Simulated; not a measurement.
A set of 12 reactions (substitution), with CCSD(T)/CBS values in kJ/mol:

```json
{"reaction": "`FC[NH][AlH2]` + `[CH3][AlH][SH]` → `[CH3][AlH][S]CF` + `[NH2][AlH2]`", "ΔE": "13.3"}
{"reaction": "`FC[Se][SiH3]` + `OCS` → `FCOCS` + `[SiH3][SeH]`", "ΔE": "-10.7"}
{"reaction": "`CC[C@@H](C)[C@H](C)CC` + `C[NH][AlH2]` → `CC[N](C)[AlH2]` + `CCC(C)CC`", "ΔE": "28.2"}
{"reaction": "`CCOBO` + `[CH3][In]([OH])[Cl]` → `CC[O][In]([CH3])[Cl]` + `OBO`", "ΔE": "-4.6"}
{"reaction": "`OC#C[SeH]` + H–F → `FC#C[SeH]` + H₂O", "ΔE": "47.7"}
{"reaction": "`C[NH][SnH3]` + `O[SiH2][O][GeH3]` → `CO[SiH2][O][GeH3]` + `[NH2][SnH3]`", "ΔE": "16.4"}
{"reaction": "`CBCOC` + `[SH][Mg][SH]` → `C[S][Mg][SH]` + `CBCO`", "ΔE": "-3.2"}
{"reaction": "`C[C@@]1(F)C[C@H]1F` + `[NH2][Al]([F])[SH]` → `C[S][Al]([NH2])[F]` + `F[C@H]1C[C@@H]1F`", "ΔE": "45.2"}
{"reaction": "`CC(C)[NH][AlH][Cl]` + `[OH][Sn][OH]` → `CC(C)[O][Sn][OH]` + `[NH2][AlH][Cl]`", "ΔE": "14.2"}
{"reaction": "`C[Se]C=N` + `[CH3][Ge]([OH])([OH])[Cl]` → `C[O][Ge]([CH3])([OH])[Cl]` + `N=C[SeH]`", "ΔE": "55.8"}
{"reaction": "`O[SiH](O)/C=[CH]\\[GeH3]` + H–F → `F/C=[CH]/[GeH3]` + `O[SiH2]O`", "ΔE": "73.7"}
{"reaction": "`CBCOC` + CH₃NH₂ → `CNCOC` + `BC`", "ΔE": "41.2"}
```

Program: an electronic-structure code. Geometries: PBE0-D4/def2-TZVP. ΔE: electronic, gas phase. CCSD(T)/CBS is the MP2 limit (def2-TZVPP, def2-QZVPP) plus CCSD(T) − MP2 in def2-TZVPP, frozen cores. This one scheme is used for every species. Double bonds are as drawn, so ΔE can hold a change between cis and trans. DFT in def2-TZVPP. B3LYP here is the variant with VWN-RPA as its local correlation; programs differ in this. def2 core potentials past Kr. For Ge, In, Mg, Se, Sn outer-core shells are correlated without core-valence functions, which leaves a few kJ/mol of doubt a bond. Scalar relativity is left out up to krypton. Each species was taken in one conformer, which may not be the lowest.

Question: Give the mean, mean absolute and largest difference (level minus CCSD(T)/CBS, kJ/mol) for: PBE-D4, r2SCAN-D4, ωB97X-V, ωB97M-V, B2PLYP, PBE0, B3LYP, HF/def2-TZVPP, MP2/def2-TZVPP, HF/def2-QZVPP, MP2/def2-QZVPP, HF/CBS(def2), MP2/CBS(def2), CCSD/CBS(def2). (Estimate.)

Answer: the program gave:
| level | mean | mean absolute | largest |
| --- | --- | --- | --- |
| PBE-D4 | -2.4 | 3.4 | -15.1 |
| r2SCAN-D4 | -2.3 | 3.5 | -17.0 |
| ωB97X-V | -3.1 | 5.0 | -18.6 |
| ωB97M-V | -1.9 | 3.2 | -12.6 |
| B2PLYP | -2.4 | 4.2 | -18.3 |
| PBE0 | -2.0 | 4.2 | -20.5 |
| B3LYP | -4.2 | 7.0 | -30.3 |
| HF/def2-TZVPP | -5.3 | 10.4 | -33.3 |
| MP2/def2-TZVPP | 1.7 | 2.3 | 5.3 |
| HF/def2-QZVPP | -5.4 | 10.5 | -34.3 |
| MP2/def2-QZVPP | 2.0 | 2.7 | 6.7 |
| HF/CBS(def2) | -5.4 | 10.5 | -34.4 |
| MP2/CBS(def2) | 2.2 | 3.5 | 8.0 |
| CCSD/CBS(def2) | -0.1 | 1.2 | -3.0 |

The largest T1 diagnostic in the set is 0.018, for `[OH][Sn][OH]` (customary mark 0.02).

CCSD(T)/CBS is a level of theory with its own doubt, and the functionals carry their triple-zeta basis error, so these figures describe this set and don't rank the functionals.

Wall-clock times of runs on species here (2 to 26 atoms): PBE0-D4/def2-TZVPP single point (46 runs), 0.15 to 7.5 s each on 2 to 6 threads, plus one NVIDIA H100 GPU for 8 of the runs; r2SCAN-D4/def2-TZVPP single point (46 runs), 0.45 to 8 s each on 2 to 6 threads, plus one NVIDIA H100 GPU for 8 of the runs; wB97X-V/def2-TZVPP single point (46 runs), 0.4 to 10 s each on 2 to 6 threads, plus one NVIDIA H100 GPU for 8 of the runs; MP2/def2-QZVPP single point (37 runs), 4.1 to 29 s each on 2 to 6 threads, plus one NVIDIA H100 GPU for 8 of the runs; CCSD(T)/def2-QZVPP single point (9 runs), 0.75 s to 2.1 min each on 2 to 4 threads, plus one NVIDIA H100 GPU for 5 of the runs; PBE0-D4/def2-TZVP vibrational analysis (29 runs), 0.8 s to 3.1 min each on 2 to 4 threads, plus one NVIDIA H100 GPU for one of the runs. They ran on various AMD EPYC, Arm Neoverse and Intel Xeon processors (where recorded). Some hosts and some GPUs were shared with other jobs. The program was a development build.
